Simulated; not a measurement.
Reaction (substitution at a C–B bond): `BC#CBO` + NH₃ → `BC#CN` + `BO`

Isolated molecules relaxed with PBE0-D4/def2-TZVP; ΔE leaves out vibrations. CBS: MP2 limit from def2 TZ/QZ plus the TZ coupled-cluster correction, frozen cores. This one scheme is used for every species. Functionals use def2-TZVPP. HSE06 is defined as in plane-wave codes. One conformer a species, not always the lowest.

(1) Is it downhill or uphill in electronic energy at CCSD(T)/CBS, and by how much? (An estimate is asked.)

(2) What do these levels give: r2SCAN-D4, PBE0-D4, ωB97X-V, HSE06, CAM-B3LYP, HF/def2-QZVPP? (An estimate is asked.)

Largest T1 diagnostic among the species: 0.016.

Answers

(1) The program gave: Uphill: ΔE = +89.9 kJ/mol.

(2) The calculation gave: r2SCAN-D4 72.7, PBE0-D4 67.5, ωB97X-V 72.4, HSE06 66.8, CAM-B3LYP 69.1, HF/def2-QZVPP 81.1 kJ/mol.

From BLYP to BHLYP (50 % exact exchange), in def2-TZVPP and without D4, ΔE moves by +4.0 kJ/mol. In def2-TZVPP, CCSD(T) changes the Hartree–Fock value by +7.0 kJ/mol (the triples alone add +0.5 kJ/mol) and MP2 changes it by +7.9 kJ/mol.

Wall times of runs on species here (4 to 9 atoms): PBE0-D4/def2-TZVPP single point (4 runs), 0.46 to 2.8 s each; PBE0-D4/def2-TZVP vibrational analysis (4 runs), 7.5 s to 2.3 min each. They ran on 2 threads of various AMD EPYC and Arm Neoverse processors (where recorded). Some hosts were shared with other jobs. The program was a development build.
